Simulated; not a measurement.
`[OH][SnH]([F])[F]` + `C[SiH](I)CF` → `[F][SnH]([F])[I]` + `C[SiH](O)CF`  (redistribution)

Gas-phase electronic energies from the program, PBE0-D4/def2-TZVP geometries. CCSD(T)/CBS is the MP2 limit (def2-TZVPP, def2-QZVPP) plus CCSD(T) − MP2 in def2-TZVPP, frozen cores. Functionals use def2-TZVPP. B3LYP here is the variant with VWN-RPA as its local correlation; programs differ in this. Elements past krypton have def2 core potentials. For I, Sn outer-core shells are correlated without core-valence functions, which leaves a few kJ/mol of doubt a bond. One conformer a species, not always the lowest.

| level | ΔE (kJ/mol) |
| --- | --- |
| ωB97X-V | -77.9 |
| B3LYP | -86.9 |
| CCSD/def2-TZVPP | -78.4 |
| HF/CBS(def2) | -95.7 |

What does CCSD(T)/CBS give? (An estimate is asked.)

The calculation gave: -78.5 kJ/mol. The listed levels differ from it by 0.6, -8.4, 0.1, -17.2 kJ/mol.

Largest T1 diagnostic among the species: 0.015.

From PBE to PBE0 (25 % exact exchange), in def2-TZVPP and without D4, ΔE moves by −4.8 kJ/mol. In def2-TZVPP, CCSD(T) changes the Hartree–Fock value by +19.3 kJ/mol (the triples alone add +3.3 kJ/mol) and MP2 changes it by +21.7 kJ/mol.

CCSD(T)/CBS has its own doubt, a few kJ/mol and more with outer-core shells, so smaller differences from it don't rank the levels.

Wall times of runs on species here (5 to 12 atoms): PBE0-D4/def2-TZVPP single point (4 runs), 2.5 to 5.5 s each; PBE0-D4/def2-TZVP vibrational analysis (3 runs), 77 s to 2.9 min each. They ran on 2 to 4 threads of AMD EPYC 7R13 or Intel Xeon Platinum 8259CL (where recorded). Some hosts were shared with other jobs. The program was a development build.
